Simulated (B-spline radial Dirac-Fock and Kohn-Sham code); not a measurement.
**Pa⁵⁺: photoemission with 2650 eV photons**

System: the Pa⁵⁺ ion, configuration 1s2 2s2 2p6 3s2 3p6 3d10 4s2 4p6 4d10 4f14 5s2 5p6 5d10 6s2 6p6.

The computed values come from an atomic code on a B-spline grid: Dirac-Hartree-Slater photoionisation with all multipoles and Dirac-Fock thresholds. The asymmetry parameter β is from the dipole term alone. Kinetic energies are from the vacuum level.

```csv
subshell,electrons,binding (eV),kinetic (eV),σ (kb),β
4s,2,1456.9,1193.1,13.7,1.70
4p1/2,2,1294.2,1355.8,15.9,1.46
4p3/2,4,1077.1,1572.9,46.6,1.43
4d3/2,4,816.6,1833.4,59.9,1.20
4d5/2,6,776.5,1873.5,85.1,1.31
4f5/2,6,432.4,2217.6,48.3,1.07
4f7/2,8,422.5,2227.5,60.5,1.06
5s,2,376.7,2273.3,4.11,1.75
5p1/2,2,311.8,2338.2,4.45,1.65
5p3/2,4,261.4,2388.6,11.5,1.58
5d3/2,4,162.3,2487.7,11.3,1.35
5d5/2,6,154.7,2495.3,15.7,1.41
6s,2,105.2,2544.8,0.973,1.77
6p1/2,2,82.85,2567.1,0.951,1.68
6p3/2,4,72.53,2577.5,2.36,1.61
```

Branching ratios of the spin-orbit partners (statistical value in brackets): 4p 2.93 (2.00), 4d 1.42 (1.50), 4f 1.25 (1.33), 5p 2.58 (2.00), 5d 1.40 (1.50), 6p 2.48 (2.00).

Run: 6.5 s of CPU time on 1 thread of AMD EPYC 7R43 64-Core Processor (shared host), peak memory 0.45 GiB.
